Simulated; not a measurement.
Ce4+, configuration [Xe] (the NIST ground configuration). All-electron calculation, scalar-relativistic Kohn-Sham, PBE, spin-polarised, spherical densities, finite nucleus; Fermi nuclear charge, rms radius 4.8771 fm. Program: a radial shooting solver on a logarithmic mesh with Libxc functionals.

Local quantities along the radius. ELF = 1/(1 + alpha^2) is the electron localisation function; alpha = (tau - tau_W)/tau_unif compares the Pauli kinetic energy density with that of the uniform gas (summed over spins). tau is taken from the large components.

r (bohr),ELF,alpha
0.001717,0.999,0.02510
0.002272,0.999,0.02692
0.002982,0.999,0.02992
0.003946,0.999,0.03496
0.005221,0.998,0.04335
0.006853,0.997,0.05737
0.009067,0.993,0.08386
0.0119,0.982,0.1352
0.01575,0.941,0.2508
0.02067,0.795,0.5083
0.02735,0.485,1.030
0.0359,0.323,1.447
0.0475,0.450,1.106
0.06234,0.687,0.6750
0.08249,0.735,0.6003
0.1083,0.510,0.9804
0.1433,0.335,1.409
0.1895,0.599,0.8190
0.2488,0.759,0.5638
0.3292,0.465,1.073
0.4321,0.221,1.878
0.5717,0.707,0.6438
0.7504,0.703,0.6497
0.9929,0.311,1.490
1.303,0.455,1.095
1.724,0.821,0.4670
2.263,0.733,0.6033
2.995,0.237,1.795
3.931,0.009,10.31
5.201,0.000,149.7

On this mesh the ELF has minima near r = 0.036, 0.14, 0.43, 1.1 bohr, which separate the shells, and maxima near 0.072 (0.74), 0.25 (0.76), 0.66 (0.77), 1.7 (0.82).

Run time: the calculation behind this took 0.2 s on one thread (processor not recorded).
